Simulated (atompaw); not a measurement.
# PBEsol PAW (atompaw) dataset for Zr (Z = 40), scalar-relativistic all-electron reference.

atompaw 4.2.0.5 was run on this input:

```
Zr 40
GGA-PBESOL scalarrelativistic loggrid 1500 logderivrange -5 5 251
5 5 4 0 0 0
5 0 0
5 1 0
4 2 2
0 0 0
c
c
c
c
v
c
c
v
v
c
v
2
2.70 2.50 2.05 2.00
y
-0.1
n
n
y
0.55
n
custom rrkj gramschmidtortho sinc
3 1 ultrasoft
2.50
2.50
1.55
2.70
2.70
2.70
PWSCFOUT
UPFDX 0.0125d0 UPFXMIN -7.d0 UPFZMESH 40.d0
END
```

Command:

```bash
atompaw < Zr.input > Zr.log
```

The program printed (summary file):

```
Completed calculations for Zr (AE)

 Exchange-correlation type: GGA, Perdew-Burke-Ernzerhof modified (PBEsol)

 Radial integration grid is logarithmic
 r0 =   2.1400192E-04 h =   8.5600766E-03   n =      1500 rmax =   8.0000000E+01

 Scalar relativistic calculation

 AEatom converged in  31 iterations
   nz     =  40.00
   delta  =       9.196179627068E-18

 All Electron Orbital energies:
  n  l      occupancy      energy
  1  0      2.0000000E+00 -1.3103391E+03
  2  0      2.0000000E+00 -1.8248916E+02
  3  0      2.0000000E+00 -3.0779862E+01
  4  0      2.0000000E+00 -5.0661111E+00
  5  0      0.0000000E+00 -1.1688838E+00
  2  1      6.0000000E+00 -1.6288699E+02
  3  1      6.0000000E+00 -2.4395298E+01
  4  1      6.0000000E+00 -3.4454706E+00
  5  1      0.0000000E+00 -8.4482160E-01
  3  2      1.0000000E+01 -1.3907762E+01
  4  2      2.0000000E+00 -1.2690218E+00

 Total energy
   Total                    :    -7191.49008490205506

 ---
 Completed calculations for Zr (SC)

 Exchange-correlation type: GGA, Perdew-Burke-Ernzerhof modified (PBEsol)

 Radial integration grid is logarithmic
 r0 =   2.1400192E-04 h =   8.5600766E-03   n =      1500 rmax =   8.0000000E+01

 Scalar relativistic calculation

 SCatom converged in   1 iterations
   nz     =  40.00
   delta  =       6.921027257802E-18

 Valence Electron Orbital energies:
  n  l      occupancy      energy
   5  0      0.0000000E+00 -1.1688838E+00
   4  1      6.0000000E+00 -3.4454706E+00
   5  1      0.0000000E+00 -8.4482160E-01
   4  2      2.0000000E+00 -1.2690218E+00

 Total energy
   Total                    :    -7191.49008490149390
   Valence                  :     -270.99453782900315

 PAW parameters:
       lmax =            2
         rc =    2.7202406913299546
        irc =         1105
   rc_shape =    2.5185249065646618
    rc_vloc =    2.0507634873210256
    rc_core =    2.0159493007277995
   Vloc: Non norm-conserving form with l= 3;e=   1.0000E+00
   Projector type: RRKJ pseudization + Gram-Schmidt ortho.
   Sinc^2 compensation charge shape zeroed at   2.5185E+00

 Number of basis functions     6
 No.   n  nodes  l      Energy         Cp coeff         Occ
  1    5    4    0   -0.1168884E+01  0.1000000E+01  0.0000000E+00
  2  999    5    0   -0.1000000E+00  0.3039700E-01  0.0000000E+00
  3    4    2    1   -0.3445471E+01  0.1000000E+01  0.6000000E+01
  4    5    3    1   -0.8448216E+00  0.9190715E+00  0.0000000E+00
  5    4    1    2   -0.1269022E+01  0.1000000E+01  0.2000000E+01
  6  999    2    2    0.5500000E+00  0.7276715E+02  0.0000000E+00

 Eigenvalues of overlap operator (in the basis of projectors):
    1        4.38322269E-01
    2        5.19527409E-01
    3        3.56136894E+00
    4        1.10834834E+01
    5        1.22849037E+02
    6        9.51854665E+04

 Orbital leakage outside PAW augmentation regions
   orb  is_core?  %out_of_sphere
   1 0    T           0.00
   2 0    T           0.00
   3 0    T           0.00
   4 0    T           0.36
   5 0    F          66.02
   2 1    T           0.00
   3 1    T           0.00
   4 1    F           1.46
   5 1    F          82.80
   3 2    T           0.00
   4 2    F          18.09

 Summary of PAW energies
   Total valence energy     :   -270.98746207879788
   Smooth energy            :      0.36009914013833
   One center               :   -271.34756121893622
   Smooth kinetic           :     27.53687104413022
   Vloc energy              :    -22.16679193091647
   Smooth exch-corr         :     -9.96899212556017
   One-center xc            :   -213.02221264301741
```

Note: ghost state, extra bound levels that the all-electron valence spectrum of the same l lacks: s at -75.2 eV. A true bound ghost makes a file unfit for plane-wave use.

The run took about 2.8 s on one core of a shared server CPU.
